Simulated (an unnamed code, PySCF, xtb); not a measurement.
Reaction 2 R1 → 3 P1, each structure at its B3LYP-D3(BJ)/def2-SVP stationary point, reached from a drawn start (curvature not checked).
P1: H8O4Si4 (SMILES O1[SiH2]O[SiH2]O[SiH2]O[SiH2]1), charge 0, multiplicity 1.
R1: H12O6Si6 (SMILES O1[SiH2]O[SiH2]O[SiH2]O[SiH2]O[SiH2]O[SiH2]1), charge 0, multiplicity 1.

```tsv
level	reaction energy (eV)
GFN1-xTB	-0.026
GFN2-xTB	0.663
HF/cc-pV(D+d)Z	-0.090
HF/cc-pV(T+d)Z	-0.197
HF/cc-pV(Q+d)Z	-0.228
PBE/def2-TZVPP	-0.055
PBE-D3(BJ)/def2-TZVPP	0.297
PBE-D4/def2-TZVPP	0.337
r2SCAN/def2-TZVPP	0.165
r2SCAN-D3(BJ)/def2-TZVPP	0.320
r2SCAN-D4/def2-TZVPP	0.312
B3LYP/def2-TZVPP	-0.192
B3LYP-D3(BJ)/def2-TZVPP	0.414
B3LYP-D4/def2-TZVPP	0.413
PBE0/def2-TZVPP	-0.027
PBE0-D3(BJ)/def2-TZVPP	0.335
PBE0-D4/def2-TZVPP	0.347
wB97X-V/def2-TZVPP	0.301
wB97M-V/def2-TZVPP	0.328
MP2/cc-pV(D+d)Z	0.282
MP2/cc-pV(T+d)Z	0.238
MP2/cc-pV(Q+d)Z	0.215
SCS-MP2/cc-pV(D+d)Z	0.218
SCS-MP2/cc-pV(T+d)Z	0.152
SCS-MP2/cc-pV(Q+d)Z	0.122
CCSD/cc-pV(D+d)Z	0.256
CCSD(T)/cc-pV(D+d)Z	0.312
```

P less R. No zero-point or thermal terms.

Frozen-core correlation throughout.

Programs: unnamed code; PySCF for the D3/D4 terms; xtb for the GFN methods. Each number belongs to the level named beside it.
